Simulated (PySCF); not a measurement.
**[Eu(Cp)]+ at several levels of theory**

Computed with PySCF 2.14.0 (density fitting, no spin-orbit coupling) at the geometry relaxed with PBE0:

```xyz
11
[Eu(Cp)]+ (singlet in the valence; each metal's 4f electrons, 7 of them, lie in its core potential, out of spins and levels)
Eu    0.0000    0.0000   -0.6866
C     1.2071    0.0000    1.7316
C     0.3730    1.1480    1.7316
C    -0.9765    0.7095    1.7316
C    -0.9765   -0.7095    1.7316
C     0.3730   -1.1480    1.7316
H     2.2975    0.0000    1.7935
H     0.7100    2.1851    1.7935
H    -1.8587    1.3504    1.7935
H    -1.8587   -1.3504    1.7935
H     0.7100   -2.1851    1.7935
```

| level | basis | state | HOMO (eV) | gap (eV) | charge on Eu1 (e) | population of f-type functions on Eu1 (polarisation alone where 4f lies in the core) | dipole about the centre of mass (D) | largest force component (eV/Å) |
| --- | --- | --- | --- | --- | --- | --- | --- | --- |
| PBE0 | Eu lcecp-0-SVP with ECP53, C def2-SVP, H def2-SVP | singlet | – | – | 1.10 | 0.02 | 6.06 | 0.00 |
| PBE | the same | singlet | – | – | 1.01 | 0.02 | 5.64 | 0.29 |
| HF | the same | singlet | – | – | 1.26 | 0.02 | 6.93 | 1.10 |

In the lcecp rows the 4f levels are missing from HOMO and gap, and the state counts the valence alone.

Charges are Mulliken's, which hang on the basis. The relaxation used the grid (50, 194), these runs (75, 302) or, all-electron (x2c bases, spin-free X2C Hamiltonian), (99, 590).

What does PBE0 with Eu lcecp-0-TZVP with ECP53, C def2-TZVP, H def2-TZVP give here?

state singlet, charge on Eu1 (e) 1.33, population of f-type functions on Eu1 (polarisation alone where 4f lies in the core) 0.02, dipole about the centre of mass (D) 6.02, largest force component (eV/Å) 0.34. Time: 34 s on 2 threads of Arm Neoverse V1, on a shared host, from free ions and atoms.

An lcecp potential fixes the number of 4f electrons, so in runs with it no electron can move into or out of that shell.
